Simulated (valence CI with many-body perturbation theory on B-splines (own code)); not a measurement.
**Fl109+: calculated level list**

Level of theory: valence CI with perturbative core correlation (CI+MBPT): three valence electrons over a frozen Dirac-Fock core [He], a basis of 11 s, 11 p, 10 d, 8 f, 5 g, 2 h functions for each j, with the one-electron correlation potential Σ1, the two-electron term Σ2, the three-electron term Σ3, Breit, model QED; selected CI, second order for the rest, scaled by the run's own slope (own B-spline code, finite nucleus).

The last digits are not significant, and no measured levels were compared; by estimate large intervals hold to a few tenths of a per cent, small ones and those within an open d or f shell to about a per cent. The start configuration was taken from a lighter ion of the sequence.

Levels 136 to 180 of 226, with energies above the lowest level, (2s^2 2p1/2) J=1/2. "Leading %" is the weight of the configuration and term that name the level; weights of strongly mixed levels are sums over their largest components and can fall short. In the jj column 3d3/2^4 stands for four electrons in 3d with j = 3/2. Lifetimes count E1, E2, E3, M1 and M2 decay at the calculated energies, and are blank where another channel may lead or the interval is too uncertain; long ones can be off by a factor of two.

```
No.  Configuration  Term     J  E (eV)  Leading %                 Leading jj  Lifetime  Second component
136         2s2p3p    ²S   1/2   49708         47     2s 2p3/2 3p3/2 (100 %)    440 as    39 % 2s2p3p ²P
137         2s2p5f    ⁴F   7/2   49741         25     2s 2p1/2 5f7/2 (100 %)    907 as    25 % 2s2p5f ⁴D
138         2s2p5g   ⁴H°   7/2   49742         41     2s 2p1/2 5g7/2 (100 %)   1.45 fs   20 % 2s2p5g ²F°
139         2s2p3d   ⁴D°   5/2   49758         42      2s 2p3/2 3d3/2 (99 %)   82.8 as   24 % 2s2p3d ²D°
140         2s2p3d   ²F°   7/2   49767         48      2s 2p3/2 3d3/2 (95 %)   81.4 as   40 % 2s2p3d ⁴F°
141         2s2p3d   ⁴D°   3/2   49773         43     2s 2p3/2 3d3/2 (100 %)   77.9 as   39 % 2s2p3d ⁴P°
142         2s2p5f    ²G   9/2   49777         44     2s 2p1/2 5f7/2 (100 %)    909 as    31 % 2s2p5f ⁴G
143         2s2p5f    ²F   7/2   49778         31     2s 2p1/2 5f7/2 (100 %)    906 as    30 % 2s2p5f ⁴D
144         2s2p5g   ²H°   9/2   49779         43     2s 2p1/2 5g7/2 (100 %)   1.50 fs   29 % 2s2p5g ⁴H°
145         2s2p5g   ²F°   5/2   49779         44     2s 2p1/2 5g7/2 (100 %)   1.47 fs   42 % 2s2p5g ⁴G°
146         2s2p5g   ⁴H°   7/2   49779         31      2s 2p1/2 5g7/2 (99 %)   1.20 fs   31 % 2s2p5g ²G°
147         2s2p5f    ²D   5/2   49779         42     2s 2p1/2 5f7/2 (100 %)    896 as    26 % 2s2p5f ²F
148         2s2p5g   ⁴F°   9/2   49786         26     2s 2p1/2 5g9/2 (100 %)   1.56 fs   24 % 2s2p5g ²H°
149         2s2p3d   ⁴P°   1/2   49791         80     2s 2p3/2 3d3/2 (100 %)   86.3 as   17 % 2s2p3d ⁴D°
150         2s2p5g   ²H°  11/2   49823         44     2s 2p1/2 5g9/2 (100 %)   1.56 fs   29 % 2s2p5g ⁴H°
151         2s2p5g   ⁴F°   9/2   49823         32     2s 2p1/2 5g9/2 (100 %)   1.56 fs   32 % 2s2p5g ²G°
152         2s2p5g   ²F°   7/2   49823         43     2s 2p1/2 5g9/2 (100 %)   1.55 fs   25 % 2s2p5g ²G°
153         2s2p3p    ²D   5/2   49828         70     2s 2p3/2 3p3/2 (100 %)    372 as    18 % 2s2p3p ⁴D
154         2s2p3p    ²P   3/2   49865         56     2s 2p3/2 3p3/2 (100 %)    397 as    29 % 2s2p3p ²D
155         2s2p3p    ²S   1/2   49873         58     2s 2p3/2 3p3/2 (100 %)    587 as    20 % 2s2p3p ²P
156         2s2p3d   ²D°   3/2   49936         60      2s 2p3/2 3d3/2 (99 %)   69.8 as   13 % 2s2p3d ⁴F°
157         2s2p3d   ²F°   5/2   49940         67      2s 2p3/2 3d3/2 (99 %)   75.1 as   17 % 2s2p3d ⁴F°
158         2s2p3d   ²P°   1/2   49960         72      2s 2p3/2 3d3/2 (99 %)   69.6 as   23 % 2s2p3d ⁴D°
159          2p²5p   ²P°   3/2   50009         37       2p1/2^2 5p3/2 (97 %)   1.56 fs    18 % 2p²5p ⁴D°
160          2p²5d    ²D   3/2   50020         44       2p1/2^2 5d3/2 (98 %)   1.20 fs     30 % 2p²5d ⁴F
161          2p²3p   ⁴D°   5/2   50069         49  2p1/2 2p3/2 3p3/2 (100 %)    374 as    37 % 2p²3p ⁴P°
162          2p²3p   ²F°   7/2   50072         66  2p1/2 2p3/2 3p3/2 (100 %)    412 as    34 % 2p²3p ⁴D°
163          2p²3p   ²P°   1/2   50074         38   2p1/2 2p3/2 3p3/2 (99 %)    406 as    28 % 2p²3p ⁴P°
164          2p²3p   ²D°   3/2   50075         51   2p1/2 2p3/2 3p3/2 (99 %)    446 as    22 % 2p²3p ²P°
165          2p²3p   ⁴S°   3/2   50130         36  2p1/2 2p3/2 3p3/2 (100 %)    377 as    19 % 2p²3p ²D°
166          2p²3p   ²D°   5/2   50131         68   2p1/2 2p3/2 3p3/2 (99 %)    419 as    14 % 2p²3p ²F°
167          2p²3d    ⁴F   5/2   50164         46   2p1/2 2p3/2 3d3/2 (99 %)    383 as     43 % 2p²3d ²F
168          2p²3d    ⁴F   3/2   50172         43  2p1/2 2p3/2 3d3/2 (100 %)    172 as     26 % 2p²3d ²P
169          2p²3d    ²G   7/2   50176         59  2p1/2 2p3/2 3d3/2 (100 %)    474 as     25 % 2p²3d ²F
170          2p²5d    ²D   5/2   50179         22       2p1/2^2 5d5/2 (65 %)    390 as     11 % 2p²5d ²F
171          2p²3p   ²P°   1/2   50185         87  2p1/2 2p3/2 3p3/2 (100 %)    403 as     9 % 2p²3p ⁴D°
172          2p²3d    ⁴D   1/2   50190         71  2p1/2 2p3/2 3d3/2 (100 %)    200 as     17 % 2p²3d ²P
173          2p²5f   ²F°   5/2   50192         43       2p1/2^2 5f5/2 (97 %)    854 as    28 % 2p²5f ⁴G°
174          2p²3d    ²D   3/2   50203         48  2p1/2 2p3/2 3d3/2 (100 %)   67.4 as     20 % 2p²3d ²P
175          2p²3d    ²D   5/2   50207         23   2p1/2 2p3/2 3d3/2 (68 %)   64.7 as     14 % 2p²3d ²F
176          2p²3d    ²P   1/2   50226         40  2p1/2 2p3/2 3d3/2 (100 %)   69.1 as     26 % 2p²3d ²S
177          2p²5f   ²F°   7/2   50267         39       2p1/2^2 5f7/2 (98 %)    898 as    16 % 2p²5f ²G°
178          2p²5g    ²G   7/2   50267         43       2p1/2^2 5g7/2 (98 %)   1.50 fs     27 % 2p²5g ⁴H
179          2p²5g    ²G   9/2   50311         39       2p1/2^2 5g9/2 (98 %)   1.56 fs     17 % 2p²5g ⁴F
180         2s2p3d   ⁴F°   9/2   50477        100     2s 2p3/2 3d5/2 (100 %)   58.0 fs
```

The calculation behind this took 2.1 min on one thread of Arm Neoverse V1. The host was shared with other jobs, which can slow a run.
